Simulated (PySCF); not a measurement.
Constitutional and geometric isomers with formula C3H5N. All species are isolated molecules in the gas phase. One relaxed conformer stands for each flexible species; it need not be the lowest. Strings in code marks are SMILES.

The four lowest singlet excitations (Tamm–Dancoff). Computed with B3LYP-D3(BJ)/def2-TZVP (PySCF). B3LYP has the VWN-RPA correlation part, as in Gaussian. Excitations are Tamm–Dancoff values on a coarser integration grid. The basis has no diffuse functions, so Rydberg states are missing or too high.

| state | energy (eV) | wavelength (nm) | oscillator strength |
|---|---|---|---|
| S1 | 4.84 | 256 | 0.009 |
| S2 | 6.20 | 200 | 0.010 |
| S3 | 6.86 | 181 | 0.026 |
| S4 | 7.17 | 173 | 0.021 |

Problem. Say which member gives these states.
A. `NC1C=C1`
B. `C#CCN`
C. `C#CNC`
D. `C=C=NC`

Solution. A, `NC1C=C1`
